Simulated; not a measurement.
Consider the cleavage of the B–Si bond: `CB([SiH3])Cl` + HCl → `CB(Cl)Cl` + SiH₄.

Isolated molecules relaxed with PBE0-D4/def2-TZVP; ΔE leaves out vibrations. CCSD(T)/CBS adds triple-zeta CCSD(T) − MP2 to the extrapolated MP2 energy (def2 sets, frozen cores). This one scheme is used for every species.

```tsv
species	MP2/def2-SVP energy (Eh)
`CB([SiH3])Cl`	-814.69143
HCl	-460.08324
`CB(Cl)Cl`	-983.55561
SiH₄	-291.26947
```

(1) Work out ΔE.

Largest T1 diagnostic among the species: 0.012.

## Answers

(1) ΔE = (-983.55561) + (-291.26947) − (-814.69143) − (-460.08324) = -0.05041 Eh = -1.37 eV. CCSD(T)/CBS gives -1.12 eV.

Leaving LDA and LC-ωPBE aside and taking each functional with its dispersion term where it has one, the values, not all of them listed here, spread over 0.12 eV, from B2PLYP to PBE-D4. From BLYP to BHLYP (50 % exact exchange), in def2-TZVPP and without D4, ΔE moves by −0.05 eV. At CCSD(T), def2-SVP lies −0.17 eV from the extrapolated value and def2-TZVPP −0.02 eV.

Wall-clock times of runs on species here (2 to 10 atoms): CCSD(T)/def2-SVP single point (4 runs), 0.1 to 5.5 s each; PBE0-D4/def2-TZVP vibrational analysis (4 runs), 1.5 s to 7.9 min each. They ran on 2 to 4 threads of Arm Neoverse V1 (where recorded). Some hosts were shared, so the times are rough. The program was a development build.
